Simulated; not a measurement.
`[CH3][Zn][Br]` + H–F → `[CH3][Zn][F]` + HBr at 500 K and 1 bar (ligand exchange at a Zn–Br bond).

Program: an electronic-structure code. Geometries: PBE0-D4/def2-TZVP. ΔE: electronic, gas phase. CCSD(T)/CBS is the MP2 limit (def2-TZVPP, def2-QZVPP) plus CCSD(T) − MP2 in def2-TZVPP, frozen cores. This one scheme is used for every species. For Br outer-core shells are correlated without core-valence functions, which leaves a few kJ/mol of doubt a bond. Scalar relativity is left out up to krypton.

| species | CCSD(T)/CBS energy (Eh) | H − E (kJ/mol) | S (J/(mol·K)) |
| --- | --- | --- | --- |
| `[CH3][Zn][Br]` | -4391.61974 | 127.0 | 342.5 |
| H–F | -100.39570 | 39.4 | 188.7 |
| `[CH3][Zn][F]` | -1918.06698 | 128.2 | 317.0 |
| HBr | -2573.91920 | 30.5 | 213.7 |

H − E and S are ideal-gas, rigid-rotor, harmonic terms from PBE0-D4/def2-TZVP. 1 Eh = 2625.50 kJ/mol, R = 8.31446 J/(mol·K).

**Question.** By hand: ΔE, ΔH, ΔS and ΔG.

**Answer.** ΔE = (-1918.06698) + (-2573.91920) − (-4391.61974) − (-100.39570) = 0.02926 Eh = 76.8 kJ/mol. Δ(H − E) = 128.2 + 30.5 − 127.0 − 39.4 = -7.7, so ΔH = 69.1 kJ/mol. ΔS = 317.0 + 213.7 − 342.5 − 188.7 = -0.5 J/(mol·K). ΔG = 69.1 − 500 × (-0.5)/1000 = 69.3 kJ/mol.

**Question.** By hand: the equilibrium constant, and the temperature at which ΔG would vanish if ΔH and ΔS stayed fixed.

**Answer.** log₁₀ K = −ΔG/(RT ln 10) = -7.2. ΔH and −TΔS have one sign here, so there is no such temperature.

The number of gas molecules stays the same, so ΔS is small and ΔH decides. A doubt of 5 kJ/mol in ΔE shifts log₁₀ K by 0.5 here. These are equilibria of isolated gas molecules and say nothing of rates. Largest T1 diagnostic: 0.016 (customary marks: 0.02 for closed shells, 0.045 for open ones).

ΔS is within the doubt of such terms, so its sign, and with it that verdict, could turn.

Wall times of runs on species here (2 to 6 atoms): CCSD(T)/def2-TZVPP single point (2 runs), 0.25 to 0.89 s each on 2 threads; PBE0-D4/def2-TZVPP single point (4 runs), 0.15 to 1.9 s each on 2 to 4 threads; PBE0-D4/def2-TZVP relaxation (4 runs), 0.76 to 9 s each on 2 to 4 threads; PBE0-D4/def2-TZVP vibrational analysis (4 runs), 1.2 to 59 s each on 2 to 4 threads. They ran on various AMD EPYC, Arm Neoverse and Intel Xeon processors (where recorded). Some hosts were shared, so the times are rough. The program was a development build.
